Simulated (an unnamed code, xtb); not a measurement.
One start relaxed at several levels (xtb for GFN2-xTB, else the unnamed code in def2-TZVP; the unnamed code runs restricted): C3H6F2 (intended: SMILES C[C@@H](F)CF), flat 2D drawing with 0.05 A of noise.

```xyz
11

C      0.2478     0.7145    -0.9217
C     -0.6943     0.0994     0.2098
F     -1.7874     1.0931    -0.1855
C      0.3194    -0.8262     0.6233
F      1.3261    -1.6436     1.1415
H      1.0400    -0.0007    -0.4508
H     -0.6545     1.3758    -1.0936
H      0.9005     1.1890    -1.5661
H     -1.3848    -0.2826     0.9166
H      1.1272    -0.4466    -0.0628
H     -0.4399    -1.2722     1.3894
```
Charge 0, spin multiplicity 1.

Bonds are judged by distance (1.2 times the sum of covalent radii, 1.32 for bridging hydrogen, 1.5 where pieces are held stiffly; atoms across a flat four-ring of two O, N, S or halogen bridges, and doubly bridged s-block atoms, are not joined).

```csv
level,first stationary point,lowering from it (kcal/mol),final structure,point group,C–C bonds (Å),C–F bonds (Å),C–H bonds (Å),lowest mode (cm⁻¹),"rough cost (core-s, shared machine)"
GFN2-xTB,minimum,0.0,"same bonds, stereoisomer C[C@H](F)CF",C1,1.519 to 1.529,1.369 to 1.382,1.086 to 1.099,87,-
PBE0-D3(BJ),minimum,0.0,"same bonds, stereoisomer C[C@H](F)CF",C1,1.506 to 1.507,1.378 to 1.389,1.090 to 1.098,121,500
```

GFN2-xTB: Another start of this set ends 1.77 kcal/mol lower at this level (same bonds; that end against this one: another conformation, F–C–C–F torsions 169° against 80°; C1).
